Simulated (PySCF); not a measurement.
Zero-point energy (kcal/mol) of eight compounds of closed-shell metals: PBE-D3(BJ) beside PBE0-D3(BJ), computed with PySCF for isolated molecules in the bases named; differences from unrounded values. The eight are the first of their class met in an unordered collection, after screening for sound electronic states; none was chosen by its value. Each level has its own optimised geometry.

```json
[
 {"molecule": "GaClBr2, SMILES [Br][Ga]([Br])[Cl]", "basis": "def2-SVP", "PBE0-D3(BJ)": "1.98", "PBE-D3(BJ)": "1.89", "difference": "-0.09"},
 {"molecule": "Al(H)(OH)2(MeCN) (C2H6AlNO2), SMILES CC#N.[OH][AlH][OH] (of its parts, which are bonded in the computed structure), neutral, multiplicity 1", "basis": "def2-SVP", "PBE0-D3(BJ)": "50.96", "PBE-D3(BJ)": "49.24", "difference": "-1.72"},
 {"molecule": "Ga(H)2(Cl)(MeCN) (C₂H₅ClGaN), SMILES N#CC.[Cl][GaH2] (of its parts, which are bonded in the computed structure), neutral, multiplicity 1", "basis": "def2-SVP", "PBE0-D3(BJ)": "39.04", "PBE-D3(BJ)": "37.66", "difference": "-1.39"},
 {"molecule": "Ga(Cl)2(SeH) (Cl2GaHSe), SMILES [Cl][Ga]([Cl])[SeH]", "basis": "def2-SVP", "PBE0-D3(BJ)": "6.93", "PBE-D3(BJ)": "[?]", "difference": "[?]"},
 {"molecule": "Ga(H)(Me)2 (C₂H₇Ga), SMILES [GaH]([CH3])[CH3]", "basis": "def2-SVP", "PBE0-D3(BJ)": "48.55", "PBE-D3(BJ)": "[?]", "difference": "[?]"},
 {"molecule": "CH₅AlClNO, SMILES [NH](C)[Al]([OH])[Cl]", "basis": "def2-SVP", "PBE0-D3(BJ)": "43.92", "PBE-D3(BJ)": "42.41", "difference": "-1.51"},
 {"molecule": "C2H3AlBrCl, SMILES [Br][Al]([CH]=C)[Cl]", "basis": "def2-SVP", "PBE0-D3(BJ)": "28.29", "PBE-D3(BJ)": "27.35", "difference": "-0.93"},
 {"molecule": "Al(F)(OMe)(SH) (CH₄AlFOS), SMILES C[O][Al]([F])[SH]", "basis": "def2-SVP", "PBE0-D3(BJ)": "34.25", "PBE-D3(BJ)": "[?]", "difference": "[?]"}
]
```

**Question.** Complete the blanks. (Estimate from the structure and the level; the computed values follow.)

**Answer.** 
- Ga(H)(Me)2 (C₂H₇Ga), SMILES [GaH]([CH3])[CH3], PBE-D3(BJ): 47.04
- Ga(H)(Me)2 (C₂H₇Ga), SMILES [GaH]([CH3])[CH3], difference: -1.51
- Ga(Cl)2(SeH) (Cl2GaHSe), SMILES [Cl][Ga]([Cl])[SeH], PBE-D3(BJ): 6.65
- Ga(Cl)2(SeH) (Cl2GaHSe), SMILES [Cl][Ga]([Cl])[SeH], difference: -0.28
- Al(F)(OMe)(SH) (CH₄AlFOS), SMILES C[O][Al]([F])[SH], PBE-D3(BJ): 33.04
- Al(F)(OMe)(SH) (CH₄AlFOS), SMILES C[O][Al]([F])[SH], difference: -1.21

PBE-D3(BJ) lies below PBE0-D3(BJ) in 8 and above it in 0 of the eight; the mean signed difference is -1.08 and the largest -1.72 kcal/mol.
